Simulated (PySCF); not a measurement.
C$_{2}$H$_{6}$BClF$_{2}$O (SMILES COC.FB(F)Cl), singlet, geometry from GFN2-xTB, atoms displaced at random by about 0.08 Å a coordinate; HF/STO-3G, gradient (PySCF).

PySCF was given this input:
```python
from pyscf import gto, scf

mol = gto.Mole()
mol.atom = '''
    B     0.361668    0.559227    0.448966
    F     1.485877    1.144343    0.221708
    F     0.123792    0.671510    1.727249
    Cl   -1.097583    1.337373   -0.654676
    C     0.900514   -1.413767   -1.318615
    O     0.316836   -0.960048    0.172612
    C    -0.873786   -1.725280    0.517311
    H     0.032838   -1.104199   -1.995289
    H     1.666021   -0.932025   -1.595256
    H     0.800617   -2.368159   -1.364676
    H    -0.695342   -2.840932    0.281140
    H    -1.541828   -1.660743    0.048642
    H    -0.919944   -1.587668    1.413815
'''
mol.basis = 'sto-3g'
mol.charge = 0
mol.spin = 0
mol.verbose = 3
mol.build()

mf = scf.RHF(mol)
mf.conv_tol = 1e-11
mf.kernel()
g = mf.nuc_grad_method()
grad = g.kernel()
```

It wrote (shortened):

```
converged SCF energy = -827.100839780764
--------------- RHF gradients ---------------
         x                y                z
0 B     0.0485819783    -0.0383255523    -0.0111783619
1 F    -0.0598955754    -0.0059746232     0.0508601889
2 F     0.0377634790     0.0110423282    -0.0494504919
3 Cl    -0.0168504615     0.0174100977    -0.0086088419
4 C     0.2698389151    -0.1059555888    -0.1080562770
5 O    -0.0535204394     0.0540914086     0.1363030966
6 C    -0.4590731303     0.1639484238    -0.0195263203
7 H    -0.0318152000    -0.0036768451    -0.0213370241
8 H    -0.1653379419    -0.0875010368     0.0354326896
9 H    -0.0171814351     0.1653917408    -0.0072591092
10 H    -0.0140498733    -0.0426411476    -0.0264990503
11 H     0.4242137651    -0.0927884377     0.2884375025
12 H     0.0373259194    -0.0350207677    -0.2591180009
----------------------------------------------
```
